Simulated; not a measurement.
Consider the ligand exchange at a Ge–Te bond: `[GeH3][Te][GeH3]` + `BNC` → `B[N](C)[GeH3]` + `[GeH3][TeH]`.

Isolated molecules relaxed with PBE0-D4/def2-TZVP; ΔE leaves out vibrations. CBS: MP2 limit from def2 TZ/QZ plus the TZ coupled-cluster correction, frozen cores. Functionals use def2-TZVPP. B3LYP here is the variant with VWN-RPA as its local correlation; programs differ in this. def2 core potentials past Kr. For Ge, Te outer-core shells are correlated without core-valence functions, which leaves a few kJ/mol of doubt a bond. Scalar relativity is left out up to krypton.

(1) Is it downhill or uphill in electronic energy at CCSD(T)/CBS, and by how much? (Best estimate.)

(2) What do these levels give: BLYP, B3LYP, CCSD(T)/def2-SVP, MP2/def2-TZVPP, SCS-MP2/def2-TZVPP, CCSD/CBS(def2)? (An estimate is asked.)

(3) What do rigid-rotor, harmonic-oscillator terms from PBE0-D4/def2-TZVP frequencies (298.15 K, 1 bar) make of the CCSD(T)/CBS value? (An estimate is asked.)

Largest T1 diagnostic among the species: 0.013.

## Answers

(1) The program gave: Uphill: ΔE = +72.3 kJ/mol.

(2) The calculation gave: BLYP 75.3, B3LYP 76.0, CCSD(T)/def2-SVP 68.3, MP2/def2-TZVPP 70.1, SCS-MP2/def2-TZVPP 65.9, CCSD/CBS(def2) 72.7 kJ/mol.

(3) The program gave: ΔZPE = -11.4 kJ/mol, ΔH = +59.9 kJ/mol, ΔS = -8 J/(mol·K), ΔG = +62.3 kJ/mol.

Leaving LDA and LC-ωPBE aside and taking each functional with its dispersion term where it has one, the values, not all of them listed here, spread over 16.9 kJ/mol, from B97M-V to HSE06-D4. LDA lies −6.6 kJ/mol from PBE without D4. At CCSD(T), def2-SVP lies −4.1 kJ/mol from the extrapolated value and def2-TZVPP −7.9 kJ/mol.

Wall times of runs on species here (6 to 12 atoms): PBE0-D4/def2-TZVPP single point (4 runs), 0.85 to 4.4 s each on 2 to 4 threads; PBE0-D4/def2-TZVP vibrational analysis (4 runs), 28 s to 1.7 min each on 2 to 4 threads, plus one NVIDIA H100 GPU for one of the runs. They ran on AMD EPYC 7R13 or Arm Neoverse V2 (where recorded). Some hosts and some GPUs were shared, and the program was a development build.
